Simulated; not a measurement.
All-electron atom: Cf II in [Rn] 5f10 7s1. Calculated with a radial shooting solver on a logarithmic mesh with Libxc functionals: Dirac Kohn-Sham, PBEsol, spin-unpolarised, spherical densities, point nucleus; open shells fill j = l - 1/2 first.

Normalised radial functions P(r) = r R(r) (large component), r in bohr:

```
   r/bohr * 5d5/2, o 6p1/2, + 6p3/2 (the largest magnitude, 1.29, reaches the edge; | marks zero, & curves that meet)
0.0008282                             &
 0.001131                             &
 0.001558                             &
 0.002146                             &o
 0.002955                             &o
 0.004037                             &o
 0.005559                             *+o
 0.007656                             *+o
  0.01054                             * +o
   0.0144                             |*+ o
  0.01984                             |* +o
  0.02732                             |  &o
  0.03762                             | o+ *
  0.05139                            o|+      *
  0.07077                         o + |          *
  0.09746                        &    |         *
   0.1342                          + o|  *
   0.1834                    *        |  +  o
   0.2525             *               |      &
   0.3477                      *   o  | +
   0.4789                  o  +       |            *
   0.6542                     +   o   |                          *
    0.901                             |    +      o           *
    1.241                             |           *   +   o
    1.709                             |  *             o+
    2.334                             |*      o   +
    3.215                             * o  +
    4.427                             &+
    6.097                             &
    8.329                             &
    11.47                             &
```

5d5/2: eigenvalue -127.02 eV, 2 radial nodes at r = 0.146, 0.391 bohr, <r> = 0.786 bohr, 90 % of the charge inside 1.14 bohr. 6p1/2: eigenvalue -40.781 eV, 4 radial nodes at r = 0.0468, 0.139, 0.322, 0.718 bohr, <r> = 1.46 bohr, 90 % of the charge inside 2.11 bohr. 6p3/2: eigenvalue -27.844 eV, 4 radial nodes at r = 0.0576, 0.161, 0.366, 0.817 bohr, <r> = 1.74 bohr, 90 % of the charge inside 2.53 bohr.

Run time: the run behind this took 0.25 s of wall time on one thread (processor not recorded).
